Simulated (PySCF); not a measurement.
Precursor series Zn F-N(CH3)2. All species are isolated molecules in the gas phase. One relaxed conformer stands for each flexible species; it need not be the lowest.

The numbers are results of PySCF with TPSSh-D3(BJ)/def2-TZVP // TPSS-D3(BJ)/def2-SVP, not measurements. All candidates: neutral, multiplicity 1. 

The LUMO comes out as -2.38 eV and the HOMO is -9.43 eV. The HOMO–LUMO gap comes out as 7.05 eV.

**Question.** Identify which member has these values.
(A) [Zn(F)2]
(B) [Zn(F)(N(CH3)2)]
(C) [Zn(N(CH3)2)2]

**Answer.** A, [Zn(F)2]. The others give [Zn(N(CH3)2)2]: -0.56 eV, -5.03 eV, 4.47 eV; [Zn(F)(N(CH3)2)]: -1.32 eV, -5.51 eV, 4.19 eV
